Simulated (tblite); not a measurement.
Compound: C6H13NSi.
Numbering: `[CH3:1][SiH2:2][CH2:3][CH2:4][CH2:5][CH2:6][C:7]#[N:8]` (hydrogens: H9, H10, H11 on C1; H12, H13 on Si2; H14, H15 on C3; H16, H17 on C4; H18, H19 on C5; H20, H21 on C6)

Structure optimised with GFN2-xTB, isolated species.

Task: Give the optimised bond lengths and angles.

Result: 
```csv
bond,length (pm),order
C1–Si2,189.8,single
Si2–C3,190.5,single
C3–C4,152.4,single
C4–C5,152.8,single
C5–C6,153.5,single
C6–C7,144.0,single
C7≡N8,114.3,triple
"C1–H9, C1–H10, C1–H11",108.6,single
"Si2–H12, Si2–H13",146.9,single
"C3–H14, C3–H15",109.2,single
"C4–H16, C4–H17",109.3,single
"C5–H18, C5–H19",109.3,single
"C6–H20, C6–H21",109.4,single
```

Bonds in one row agree within 1 pm and their mean is given. Orders are formal, as drawn. A selection of angles:
```csv
angle,degrees
C1–Si2–C3,108.8
Si2–C3–C4,112.8
C3–C4–C5,111.9
C4–C5–C6,112.0
C5–C6–C7,111.2
C6–C7–N8,179.4
```

Dihedral angles: C1–Si2–C3–C4 180° (antiperiplanar); Si2–C3–C4–C5 -179° (antiperiplanar); C3–C4–C5–C6 -179° (antiperiplanar); C4–C5–C6–C7 -64° (synclinal). The mirror-image conformer, all signs reversed, is as good.

Of the pairs four or more bonds apart, C7···H17 is among the closest relative to their van der Waals radii: 2.67 Å, 92 % of the sum of Bondi's values. The 4 C–C bonds span 1.440 Å (C6–C7, drawn single) to 1.535 Å (C5–C6, drawn single), a spread of 0.095 Å. Si2 (SiH2 silicon) is tetrahedral (angles from 108.8° to 110.3°).

Point group: C1 (no symmetry element, even within 0.4 Å). Its GFN2-xTB frequencies are all real (lowest 33 cm⁻¹). The numbers are those of one conformer. 3 starts were optimised and ended at 0.00, 0.02 and 1.12 kcal/mol (GFN2-xTB); the lowest of these is shown.

On one thread of an Arm Neoverse V2, shared host with 192 logical CPUs at a one-minute load of 97, this took 1.1 s of wall time. These figures are those of the optimisation.

The numbers are calculated, not measured.
